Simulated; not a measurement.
Species: Pu72+. Configuration: [Ar] 3d4 (the NIST ground configuration).

Calculated with a radial shooting solver on a logarithmic mesh with Libxc functionals: non-relativistic Kohn-Sham, LDA (Slater exchange, Perdew-Wang correlation), spin-unpolarised, spherical densities, point nucleus; relativity is left out, which matters for an element this heavy.

Energy parts (eV):
| part | energy |
|---|---|
| total | -579756.44 |
| kinetic | 579691.87 |
| electron-nucleus | -1218074.14 |
| Hartree | 64830.95 |
| exchange-correlation | -6205.12 |

Orbitals (lengths in bohr, moments of r in powers of bohr; r(max) is where P^2 peaks; r(90%) holds 90 % of the orbital's charge):
orbital,occ.,eigenvalue (eV),<r^2>,r(max),r(90%)
1s,2,-110559.7,0.0003457,0.01069,0.0286
2s,2,-23697.65,0.005224,0.05759,0.102
2p,6,-23168.96,0.003828,0.04454,0.0906
3s,2,-9435.997,0.02868,0.1511,0.230
3p,6,-9209.878,0.02581,0.1410,0.221
3d,4,-8828.159,0.01901,0.1086,0.195

The highest occupied level is 3d at -8828.2 eV. Virial ratio -V/T = 2.00011. Summed over all electrons, <r^2> = 0.3224 bohr^2, which gives a Langevin (diamagnetic) susceptibility term of -0.255 x 10^-6 cm^3/mol. The electron density at the nucleus is 5.97e+05 e/bohr^3.

Run time: the calculation behind this needed 0.05 s of wall time on one thread (processor not recorded).
